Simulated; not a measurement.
Program: an electronic-structure code. Geometries: PBE0-D4/def2-TZVP. ΔE: electronic, gas phase. CBS: MP2 limit from def2 TZ/QZ plus the TZ coupled-cluster correction, frozen cores. Functionals use def2-TZVPP. B3LYP here is the variant with VWN-RPA as its local correlation; programs differ in this. For Ga outer-core shells are correlated without core-valence functions, which leaves a few kJ/mol of doubt a bond. Scalar relativity is left out up to krypton. Each species was taken in one conformer, which may not be the lowest.

`B[CH2][GaH][CH3]` + `OC(F)Cl` → `BOC(F)Cl` + `[CH3][GaH][CH3]`  (ligand exchange at a B–C bond)

`B[CH2][GaH][CH3]`:

Z-matrix (Å, degrees):
```
C
Ga 1 2.025
B 1 1.507 2 99.7
H 1 1.096 2 99.5 3 119.4
H 1 1.089 2 104.8 3 -124.0
C 2 1.961 1 120.2 3 -61.6
H 2 1.572 1 116.1 3 121.3
H 3 1.201 1 120.7 2 82.6
H 3 1.202 1 120.9 2 -91.6
H 6 1.095 2 108.6 1 91.9
H 6 1.091 2 112.2 1 -149.2
H 6 1.091 2 111.4 1 -26.0
```

`OC(F)Cl`:

Z-matrix (Å, degrees):
```
C
F 1 1.357
Cl 1 1.794 2 106.8
O 1 1.346 2 111.5 3 -123.2
H 1 1.088 2 109.3 3 116.1
H 4 0.965 1 109.3 2 64.5
```

`BOC(F)Cl`:

Cartesian coordinates in Å:
```
B 0.315 -0.276 -1.334
O -0.616 -0.126 -0.361
C -0.254 0.110 0.941
F -0.854 -0.807 1.715
Cl -0.799 1.722 1.436
H 1.478 -0.206 -1.054
H -0.096 -0.478 -2.433
H 0.826 0.061 1.090
```

`[CH3][GaH][CH3]`:

Cartesian coordinates in Å:
```
C 0.184 1.379 -1.019
Ga -0.750 -0.026 0.000
C 0.282 -1.362 1.019
H 0.434 2.203 -0.343
H -0.429 1.788 -1.823
H 1.124 1.011 -1.437
H -2.328 -0.083 0.001
H 0.579 -2.172 0.345
H -0.297 -1.806 1.830
H 1.200 -0.933 1.427
```

CCSD(T)/CBS gives -0.86 eV.

Q: Another level gave -0.91 eV. Which?
A. B3LYP/def2-TZVPP
B. r2SCAN/def2-TZVPP
C. MP2/def2-TZVPP
D. HF/def2-TZVPP

A: A. B3LYP -0.91, HF/def2-TZVPP -1.02, r2SCAN -0.81, MP2/def2-TZVPP -0.86 eV.

Largest T1 diagnostic among the species: 0.013.

In def2-TZVPP, CCSD(T) changes the Hartree–Fock value by +0.14 eV (the triples alone add +0.02 eV) and MP2 changes it by +0.16 eV.

CCSD(T)/CBS has its own doubt, a few kJ/mol and more with outer-core shells, so smaller differences from it don't rank the levels.

Wall times of runs on species here (6 to 12 atoms): PBE0-D4/def2-TZVPP single point (4 runs), 1.7 to 4 s each on 2 to 4 threads; PBE0-D4/def2-TZVP relaxation (4 runs), 13 to 54 s each on 2 to 4 threads; PBE0-D4/def2-TZVP vibrational analysis (3 runs), 47 s to 2.7 min each on 2 threads; CCSD(T)/def2-TZVPP single point (4 runs), 29 s to 2.7 min each on 2 to 4 threads. They ran on Arm Neoverse V1 or Arm Neoverse V2 (where recorded). Some hosts were shared, and the program was a development build.
